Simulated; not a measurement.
Values are calculated unless marked as measured or tabulated.
These are the eigenvalues of the occupied orbitals of an atom or ion with whole-number occupations (hartree). Level of theory: Dirac Kohn-Sham, PBE, spin-unpolarised, spherical densities, point nucleus (a radial shooting solver on a logarithmic mesh with Libxc functionals).

1s1/2: -3526.935
2s1/2: -645.1939
2p1/2: -620.6386
2p3/2: -525.0551
3s1/2: -163.2335
3p1/2: -152.1446
3p3/2: -130.5866
3d3/2: -112.6022
3d5/2: -108.0691
4s1/2: -44.27926
4p1/2: -39.41561
4p3/2: -34.01863
4d3/2: -26.15204
4d5/2: -25.14346
4f5/2: -14.88511
4f7/2: -14.64319
5s1/2: -14.16276
5p1/2: -12.37010
5p3/2: -11.16137
5d3/2: -8.47335
5d5/2: -8.28213

Which element is it, and in what charge state? The configuration may be excited. Open shells, if any, are shared by 2j + 1.

Answer. Z = 85, astatine, charge +12: At12+ in [Xe] 4f14 5d5. The list shows which subshells hold electrons but not how many an open one holds; the 1s level, -3526.9 hartree, gives Z - s = 84.0 by -(Z - s)^2/2, which with screening and relativity narrows Z to a few neighbours, and the depths of the outer levels then fix element, charge and occupations together.

Time and hardware: the run behind this took 0.23 s of wall time on one thread (processor not recorded).
